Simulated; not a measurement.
Ca4+, 16 electrons, occupied as [Ne] 3s2 3p4 (the NIST ground configuration). All-electron calculation, Dirac Kohn-Sham, LDA (Slater exchange, Perdew-Wang correlation), spin-unpolarised, spherical densities, point nucleus; open shells fill j = l - 1/2 first. Program: a radial shooting solver on a logarithmic mesh with Libxc functionals.

Normalised radial functions P(r) = r R(r) (large component), r in bohr:

r	2p3/2
0.004042	0.0040
0.005097	0.0063
0.006479	0.0100
0.008237	0.0158
0.01047	0.0250
0.01331	0.0392
0.01679	0.0601
0.02134	0.0928
0.02713	0.1416
0.03449	0.2129
0.04384	0.3143
0.05574	0.4534
0.07029	0.6291
0.08936	0.8529
0.1136	1.1077
0.1444	1.3649
0.1836	1.5772
0.2315	1.6845
0.2943	1.6442
0.3741	1.4331
0.4756	1.0886
0.6046	0.6989
0.7625	0.3747
0.9694	0.1533
1.232	0.0458
1.567	0.0092
1.991	0.0011
2.511	0.0001
3.193	0.0000
4.059	0.0000

2p3/2: eigenvalue -391.20 eV, 0 radial nodes, <r> = 0.328 bohr, 90 % of the charge inside 0.542 bohr.

Cost: the run behind this took 0.07 s of wall time on one thread (processor not recorded).
